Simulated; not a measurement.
All-electron atom: Md in [Rn] 5f13 7s1.75 7p0.25 (fractional occupations, a model configuration). Calculated with a radial shooting solver on a logarithmic mesh with Libxc functionals: scalar-relativistic Kohn-Sham, B86b exchange with PBE correlation, spin-unpolarised, spherical densities, point nucleus.

Unscreened Slater integrals over Kohn-Sham orbitals (cm^-1).

F0(7p,7p): 31534
F2(7p,7p): 16460
F0(7p,7s): 37866
G1(7p,7s): 17622
F0(7p,5f): 41806
F2(7p,5f): 4168.9
G2(7p,5f): 979.48
G4(7p,5f): 846.78
F0(7p,6p): 41222
F2(7p,6p): 6464.7
G0(7p,6p): 990.86
G2(7p,6p): 1311.6
F0(7s,7s): 52739
F0(7s,5f): 67757
G3(7s,5f): 3194.5
F0(7s,6p): 65844
G1(7s,6p): 6428.5
F0(5f,5f): 185580
F2(5f,5f): 90574
F4(5f,5f): 58799
F6(5f,5f): 43077
F0(5f,6p): 142430
F2(5f,6p): 60545
G2(5f,6p): 38840
G4(5f,6p): 28484
F0(6p,6p): 124710
F2(6p,6p): 67696

Derived for the open shells (J is the average intra-shell exchange parameter used in DFT+U). 5f: F4/F2 = 0.649, F6/F2 = 0.476, J = (286 F2 + 195 F4 + 250 F6)/6435 = 7481 cm^-1. 7p: J = F2/5 = 3292 cm^-1.

Run time: the run behind this took 0.31 s of wall time on one thread (processor not recorded).
